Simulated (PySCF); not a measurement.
Au(CO)(SMe), C₂H₃AuOS (singlet state).
SMILES: `C[S][Au]<-[C-]#[O+]`

A linear-response calculation (PySCF, def2-SVPD basis, gas phase, vertical, core orbitals frozen in the response) gave these numbers; the functional is withheld.

Orbital energies (eV): HOMO-3 -11.24, HOMO-2 -10.50, HOMO-1 -8.78, HOMO -7.45, LUMO -1.30, LUMO+1 -1.10, LUMO+2 1.13.

```
state  E (eV)       f  main configurations (H = HOMO, L = LUMO)
   S1    3.35  0.0001                                 H→L (97%)
   S2    4.02   0.126                               H→L+1 (92%)
   S3    4.65   0.041                               H-1→L (86%)
   S4    4.76   0.017                             H-1→L+1 (91%)
   S5    5.34   0.025                   H→L+2 (83%), H→L+3 (9%)
   S6    5.76  0.0064                               H→L+3 (79%)
```

Triplets (Tamm–Dancoff): T1 3.27 eV, H→L (95%); T2 3.34 eV, H→L+1 (96%); T3 4.28 eV, H-1→L (87%); T4 4.48 eV, H-1→L+1 (86%).

Vertical ionisation energy by ΔSCF with the same functional: 8.17 eV. Mean static polarisability: 85.0 au.

Question: Name the functional.
A. CAM-B3LYP
B. B3LYP
C. HF
D. PBE

Answer: A. CAM-B3LYP is range-separated, 19% exact exchange at short range and 65% at long range (ω = 0.33 bohr⁻¹). In this run −ε(HOMO) = 7.45 eV differs from the ΔSCF value by -0.72 eV, and S1 differs from the orbital gap of 6.15 eV by -2.80 eV. The ratio −ε(HOMO)/IP is 0.91. Small neutral molecules mostly give 0.85 to 0.93 with CAM-B3LYP, 0.5 to 0.7 with PBE, 0.67 to 0.83 with B3LYP; with Hartree–Fock the ratio is 1 or more (Koopmans' value less the relaxation energy is the ΔSCF value).

Level of theory: TDDFT CAM-B3LYP/def2-SVPD, vertical, gas phase, core orbitals frozen in the response, def2 core potentials past Kr in PySCF. Isolated species at its PBE0-D3(BJ)/def2-SVP geometry, gas phase. Spin–orbit coupling is left out.

The TDDFT CAM-B3LYP/def2-SVPD run behind this (8 atoms in its input) needed 31 s on one thread (processor not recorded).
